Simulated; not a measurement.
C5H5Cl2OTa⁻, that is TaCpOCl2 with one electron more. The state is a doublet with charge -1. Geometry PBE-D4/def2-SVP, that of the neutral singlet; atoms count from 1.

```csv
atom,x (Å),y (Å),z (Å)
Ta1,0.019,0.982,0.959
C2,-0.078,0.080,-1.494
C3,-1.173,-0.451,-0.760
C4,-0.652,-1.247,0.312
C5,0.774,-1.196,0.241
C6,1.125,-0.356,-0.863
H7,-0.144,0.772,-2.344
H8,-2.235,-0.269,-0.963
H9,-1.239,-1.794,1.060
H10,1.470,-1.694,0.927
H11,2.145,-0.093,-1.168
O12,0.262,0.543,2.624
Cl13,-1.983,2.188,0.961
Cl14,1.708,2.534,0.509
```

In the def2 sets Ta takes a core potential; there is no spin–orbit coupling. The highest occupied level of the charge -1 doublet lies above zero (up to 0.97 eV). By energy differences its removal costs 0.78 eV (vertical, to the charge 0 singlet, at PBE0-D4/def2-SVP); self-interaction error and the lack of diffuse functions both raise the level.

Estimate the Mulliken populations from the PBE0/def2-SVP orbitals of the program.


| atom | charge (e) | spin (α − β) | d electrons |
| --- | --- | --- | --- |
| Ta1 | 0.62 | 0.89 | 3.34 |
| C2 | -0.11 | 0.07 | – |
| C3 | -0.11 | -0.01 | – |
| C4 | -0.14 | 0.00 | – |
| C5 | -0.11 | -0.03 | – |
| C6 | -0.13 | 0.04 | – |
| H7 | 0.03 | 0.00 | – |
| H8 | 0.03 | 0.00 | – |
| H9 | 0.04 | 0.00 | – |
| H10 | 0.04 | 0.00 | – |
| H11 | 0.03 | 0.00 | – |
| O12 | -0.40 | -0.06 | – |
| Cl13 | -0.39 | 0.04 | – |
| Cl14 | -0.40 | 0.05 | – |
Mulliken values and Mayer orders depend strongly on the basis.

Where does the spin sit?

Summed by element: Ta 0.89, C 0.08, H 0.00, O -0.06, Cl 0.09, of 1 unpaired in all. Largest on single atoms: Ta1 0.89, C2 0.07, O12 -0.06.

And the Mayer bond orders between bonded heavy atoms (over 0.3)?

Ta1–O12 2.23 (1.74 Å); Ta1–Cl13 1.00 (2.34 Å); Ta1–Cl14 0.99 (2.34 Å); C2–C3 1.26 (1.42 Å); C2–C6 1.23 (1.43 Å); C3–C4 1.25 (1.43 Å); C4–C5 1.23 (1.43 Å); C5–C6 1.24 (1.43 Å).
